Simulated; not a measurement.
Single points on mer-Cr(NCMe)3(CO)3 (C₉H₉CrN₃O₃).

```yaml
crystal:
  periodic: [false, false, false]
  atoms:
    - {symbol: C, position_ang: [-0.696132, -0.013098, 3.125277]}
    - {symbol: C, position_ang: [-0.699931, -0.018223, 4.574440]}
    - {symbol: C, position_ang: [-0.705768, 0.016887, -3.124699]}
    - {symbol: C, position_ang: [-0.715172, 0.025106, -4.573828]}
    - {symbol: C, position_ang: [2.340199, -0.009407, -0.002033]}
    - {symbol: C, position_ang: [3.789315, -0.011424, -0.002531]}
    - {symbol: C, position_ang: [-2.665405, 0.008598, 0.003259]}
    - {symbol: C, position_ang: [-0.911461, 1.883775, 0.009410]}
    - {symbol: C, position_ang: [-0.927089, -1.881065, -0.008973]}
    - {symbol: Cr, position_ang: [-0.835440, 0.001023, 0.000505]}
    - {symbol: N, position_ang: [-0.744111, -0.008353, 1.958801]}
    - {symbol: N, position_ang: [-0.749804, 0.010604, -1.958079]}
    - {symbol: N, position_ang: [1.175544, -0.006544, -0.001673]}
    - {symbol: O, position_ang: [-3.830587, 0.013445, 0.005154]}
    - {symbol: O, position_ang: [-1.025305, 3.037022, 0.014629]}
    - {symbol: O, position_ang: [-1.050318, -3.033325, -0.014980]}
    - {symbol: H, position_ang: [-1.734494, -0.010144, 4.954900]}
    - {symbol: H, position_ang: [-0.181500, 0.868582, 4.972954]}
    - {symbol: H, position_ang: [-0.197738, -0.917068, 4.966721]}
    - {symbol: H, position_ang: [-1.746681, 0.124608, -4.949636]}
    - {symbol: H, position_ang: [-0.292816, -0.909886, -4.975621]}
    - {symbol: H, position_ang: [-0.124538, 0.867853, -4.967374]}
    - {symbol: H, position_ang: [4.175067, -0.632551, -0.826152]}
    - {symbol: H, position_ang: [4.175337, -0.417802, 0.945509]}
    - {symbol: H, position_ang: [4.178808, 1.011354, -0.125971]}
basis:
  gaussian: {orbitals: def2-TZVP, initial_orbitals: start.molden}
correlation: {method: mp2}
scf: {omitted_lower_state_checks: [starts]}
output: {orbitals: {seedname: orbitals}}
```

The file start.molden holds the orbitals of an earlier run on this structure, at another level or in another basis.

```sh
$ dft run in.yaml --threads 2 --pin off --events-out ev --progress --plain --max-ram 22528MiB --backend cuda --devices 0, --max-vram 18GiB
```

It prints (some lines left out):

```
Functional definition: HF
3844 factors; integrals over basis functions are off by at most 1.3e-3 eV
mean field evaluation 1: about -48361.0690 eV, gradient 5.0e1 eV
mean field evaluation 2: about -48364.6630 eV, gradient 3.7e0 eV
mean field evaluation 4: about -48366.1262 eV, gradient 3.0e0 eV
mean field evaluation 8: about -48366.1464 eV, gradient 5.7e-4 eV
mean field -48366.14638721 eV, -1777.4230959783 hartree, gradient 7.8e-6 eV, S^2 0.000000; 0 other end points of the search recorded, 0 dependent functions left out; unrestricted orbitals would lower it
mean field evaluation 16: about -48366.9503 eV, gradient 3.5e-1 eV
20 core orbitals not correlated: weight in the atoms' cores, before any rotation towards them, 1.000 or more for the frozen orbitals, at most 0.000 for the correlated occupied ones
reference -48366.14638721 eV, -1777.4230959783 hartree; 46, 46 occupied and 498, 498 virtual orbitals, 3844 factors
second order -92.38137320 eV of doubles, -0.00000000 eV of singles
Total energy: -48458.52776040 eV, -1780.8180488250 hartree
Checks for a lower state left out: starts
```

Hardware: 2 threads of AMD EPYC 7R13 on a shared host and a share (18 GiB) of an NVIDIA H100 80GB HBM3. Wall time 10 s, peak host memory 1.2 GiB.

First input, but with `gaussian: {orbitals: def2-TZVP, fitting: {mean_field: def2-universal-jkfit}, initial_orbitals: start.molden}`, `hamiltonian: {xc: pbe0, dispersion: d4}` and without the key `correlation` (abridged; 3.7 s):

```
Functional definition: PBE0
mean field -48491.31442531 eV, -1782.0229365368 hartree, gradient 1.3e-5 eV, S^2 0.000000
Total energy: -48492.03640347 eV, -1782.0494687445 hartree
Checks for a lower state left out: starts
```

First input, but with `gaussian: {orbitals: def2-SVP, initial_orbitals: start.molden}`, `correlation: {method: ccsd_t}` (abridged; 31 s):

```
Functional definition: HF
mean field -48338.98968715 eV, -1776.4251056586 hartree, gradient 3.4e-6 eV, S^2 0.000000; unrestricted orbitals would lower it
mean field evaluation 16: about -48339.6381 eV, gradient 2.6e-1 eV
20 core orbitals not correlated: weight in the atoms' cores, before any rotation towards them, 1.000 or more for the frozen orbitals, at most 0.000 for the correlated occupied ones
second order -75.48464489 eV of doubles, -0.00000000 eV of singles
cycle   1  -68.16374034 eV  change     7.3e0 eV  update   5.2e-1
cycle   2  -72.81545390 eV  change    -4.7e0 eV  update   3.8e-1
cycle   3  -73.82453802 eV  change    -1.0e0 eV  update   1.2e-1
cycle   4  -74.10283687 eV  change   -2.8e-1 eV  update   5.7e-2
cycle   5  -74.12845914 eV  change   -2.6e-2 eV  update   2.1e-2
cycle   6  -74.12521864 eV  change    3.2e-3 eV  update   1.2e-2
cycle   7  -74.11039210 eV  change    1.5e-2 eV  update   5.8e-3
cycle   8  -74.10273891 eV  change    7.7e-3 eV  update   3.5e-3
cycle   9  -74.10230598 eV  change    4.3e-4 eV  update   1.7e-3
cycle  10  -74.10540745 eV  change   -3.1e-3 eV  update   1.2e-3
cycle  11  -74.10532759 eV  change    8.0e-5 eV  update   6.2e-4
cycle  12  -74.10414921 eV  change    1.2e-3 eV  update   3.6e-4
cycle  13  -74.10490623 eV  change   -7.6e-4 eV  update   1.7e-4
cycle  14  -74.10460956 eV  change    3.0e-4 eV  update   8.2e-5
cycle  15  -74.10463474 eV  change   -2.5e-5 eV  update   4.4e-5
cycle  16  -74.10470337 eV  change   -6.9e-5 eV  update   2.3e-5
perturbative correction -3.89828432 eV, -0.1432593064 hartree
Total energy: -48416.99267484 eV, -1779.2916625839 hartree
Checks for a lower state left out: starts
```

First input, but with `gaussian: {orbitals: def2-TZVP, fitting: {mean_field: def2-universal-jkfit}, initial_orbitals: start.molden}`, `hamiltonian: {xc: r2scan, dispersion: d4}` and without the key `correlation` (abridged; 5 s):

```
Functional definition: r2SCAN
mean field -48510.27338511 eV, -1782.7196654586 hartree, gradient 1.0e-5 eV, S^2 0.000000
Total energy: -48510.51888140 eV, -1782.7286872809 hartree
Checks for a lower state left out: starts
```

As the first input, with `gaussian: {orbitals: def2-TZVP, fitting: {mean_field: def2-universal-jkfit}, initial_orbitals: start.molden}`, `hamiltonian: {xc: pbe, dispersion: d4}`, `output: {forces: true, orbitals: {seedname: orbitals}}` and without the key `correlation` (abridged; 4.6 s):

```
Functional definition: PBE
mean field -48492.81931946 eV, -1782.0782403767 hartree, gradient 2.4e-5 eV, S^2 0.000000
Total energy: -48493.64641282 eV, -1782.1086354970 hartree
Atom 0 force     0.016205    -0.000193     0.032099 eV/Å
Atom 1 force    -0.009261     0.000094     0.028203 eV/Å
Atom 2 force     0.016736    -0.000580    -0.032315 eV/Å
Atom 3 force    -0.009485     0.000841    -0.028179 eV/Å
Atom 4 force     0.036070     0.002456    -0.000956 eV/Å
Atom 5 force     0.032569    -0.001846     0.000522 eV/Å
Atom 6 force     0.276019    -0.001520    -0.000068 eV/Å
Atom 7 force    -0.046797    -0.340527    -0.001448 eV/Å
Atom 8 force    -0.043998     0.341677     0.001838 eV/Å
Atom 9 force     0.421783    -0.001946    -0.001275 eV/Å
Atom 10 force    -0.047924     0.000605     0.020988 eV/Å
Atom 11 force    -0.047951     0.000907    -0.020023 eV/Å
Atom 12 force     0.009818    -0.001034     0.000383 eV/Å
Atom 13 force    -0.484881     0.002024     0.000592 eV/Å
Atom 14 force    -0.040965     0.479559     0.002201 eV/Å
Atom 15 force    -0.044806    -0.479563    -0.002314 eV/Å
Atom 16 force     0.038221    -0.000408    -0.007704 eV/Å
Atom 17 force    -0.018279    -0.032910    -0.018274 eV/Å
Atom 18 force    -0.017647     0.033229    -0.018167 eV/Å
Atom 19 force     0.038165    -0.003757     0.007392 eV/Å
Atom 20 force    -0.014406     0.034592     0.018548 eV/Å
Atom 21 force    -0.021011    -0.031167     0.018304 eV/Å
Atom 22 force    -0.012089     0.023429     0.030080 eV/Å
Atom 23 force    -0.010888     0.015111    -0.034778 eV/Å
Atom 24 force    -0.015197    -0.039072     0.004352 eV/Å
Dipole moment:     1.477538    -0.003588    -0.001042 e Å
Checks for a lower state left out: starts
```

Geometry: r2SCAN-D4/def2-SVP.

Correlated methods freeze 20 core orbitals; core or outer-core shells of Cr are correlated, in sets that lack core-valence functions. Single mean-field runs in def2-TZVP are fitted with def2-universal-jkfit. At MP2/def2-TZVP, CCSD(T)/def2-SVP the restricted singlet (for correlated methods, its reference) is unstable: a solution with broken spin symmetry lies lower. The restricted singlet is unstable towards broken spin symmetry in Hartree–Fock (as tested in another run); at PBE0-D4/def2-TZVP, r2SCAN-D4/def2-TZVP, PBE-D4/def2-TZVP this wasn't settled. Another isomer (singlet) lies 0.34 eV lower at PBE0-D4/def2-TZVP; other spin states weren't run for this one.
